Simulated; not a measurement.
Species: C₅H₉O, charge -1, multiplicity 1. It need not be the lowest isomer of its formula. Whether it binds its extra electron was not tested at this geometry. 
Geometry from a B3LYP-D3(BJ)/def2-TZVP optimisation:
```
C
O 1 1.2751
C 1 1.3793 2 127.44
H 3 1.0856 1 119.31 2 180.00
C 3 1.4990 4 118.83 1 -179.68
H 5 1.0934 3 108.20 4 179.76
H 5 1.1029 6 107.40 3 -123.21
H 5 1.1031 6 107.44 7 -113.55
C 1 1.5397 2 115.51 3 179.84
H 9 1.0953 1 110.94 2 -179.78
H 9 1.0980 10 107.57 1 117.44
C 9 1.5291 10 110.47 11 118.37
H 12 1.0913 9 108.81 10 175.44
H 12 1.0946 13 107.81 9 119.83
H 12 1.0964 13 109.06 14 117.13
```
Charge -1, spin multiplicity 1.

Total electronic energies in hartree. Cores are frozen in the correlated levels unless marked. Spin-orbit coupling is left out. Non-relativistic. CBS marks a two-point X^-3 extrapolation of the correlation energy; Hartree-Fock from the larger set. The bracket is a focal-point correction in the basis named.

```csv
level,program,energy (Eh)
RI-HF/cc-pVQZ,unnamed code,-269.52872
SVWN5/def2-TZVPD,unnamed code,-268.92055
r2SCAN0/def2-TZVPD,unnamed code,-271.09484
B2PLYP-D3(BJ)/def2-TZVPD,unnamed code + dftd3,-271.05485
RPA@PBE/cc-pVQZ,unnamed code,-271.39675
MP2/aug-cc-pVTZ,unnamed code,-270.64702
RI-MP2/aug-cc-pVTZ,unnamed code,-270.64665
SCS-MP2/6-31G,unnamed code,-269.87138
SCS-MP2/aug-cc-pVTZ,unnamed code,-270.63997
SCS-MP2/cc-pwCVTZ,unnamed code,-270.62719
SCS-MP2/cc-pVQZ,unnamed code,-270.71050
CCSD(T)/6-31G*,unnamed code,-270.31864
CCSD(T) with core electrons/cc-pwCVTZ,unnamed code,-271.01999
"RI-MP2/CBS(aug-cc-pVTZ,aug-cc-pVQZ)+[CCSD(T)-MP2]/aug-cc-pVDZ",unnamed code,-270.8628
"RI-MP2/CBS(aug-cc-pVTZ,aug-cc-pVQZ)+[CCSD(T)-MP2]/aug-cc-pVTZ",unnamed code,-270.8612
```

Totals of different functionals don't rank their quality; only differences between species are comparable.
